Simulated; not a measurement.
Results of a calculation; reference values are marked as such.
Neutral moscovium, configuration [Rn] 5f14 6d8 7s2 7p5 (a chosen configuration; the ground configuration is not known). Level of theory: scalar-relativistic Kohn-Sham, RPBE, spin-unpolarised, spherical densities, finite nucleus; Fermi nuclear charge, rms radius 6.1 fm (estimated from 0.836 A^(1/3) + 0.57 fm) (a radial shooting solver on a logarithmic mesh with Libxc functionals).

Local quantities along the radius. ELF = 1/(1 + alpha^2) is the electron localisation function; alpha = (tau - tau_W)/tau_unif compares the Pauli kinetic energy density with that of the uniform gas. tau is taken from the large components.

r (bohr)	ELF	alpha
0.001328	0.999	0.02343
0.001829	0.999	0.03444
0.002498	0.997	0.05401
0.00344	0.991	0.09446
0.004738	0.967	0.1859
0.006472	0.861	0.4011
0.008913	0.559	0.8883
0.01227	0.337	1.403
0.01677	0.444	1.119
0.02309	0.701	0.6524
0.0318	0.738	0.5960
0.04345	0.473	1.056
0.05983	0.385	1.264
0.0824	0.671	0.7002
0.1126	0.557	0.8915
0.155	0.370	1.304
0.2135	0.691	0.6688
0.2916	0.470	1.062
0.4016	0.417	1.181
0.5531	0.634	0.7591
0.7617	0.453	1.100
1.041	0.519	0.9631
1.433	0.459	1.086
1.973	0.431	1.149
2.696	0.577	0.8568
3.713	0.558	0.8895
5.113	0.254	1.712
6.985	0.029	5.778
9.619	0.001	44.66

On this mesh the ELF has minima near r = 0.012, 0.051, 0.16, 0.34, 0.76, 1.7 bohr, which separate the shells, and maxima near 0.027 (0.76), 0.097 (0.68), 0.21 (0.69), 0.55 (0.63), 1.2 (0.52), 3.2 (0.60).

The calculation behind this took 0.18 s on one thread of AMD EPYC 7R43. The host was shared with other jobs.
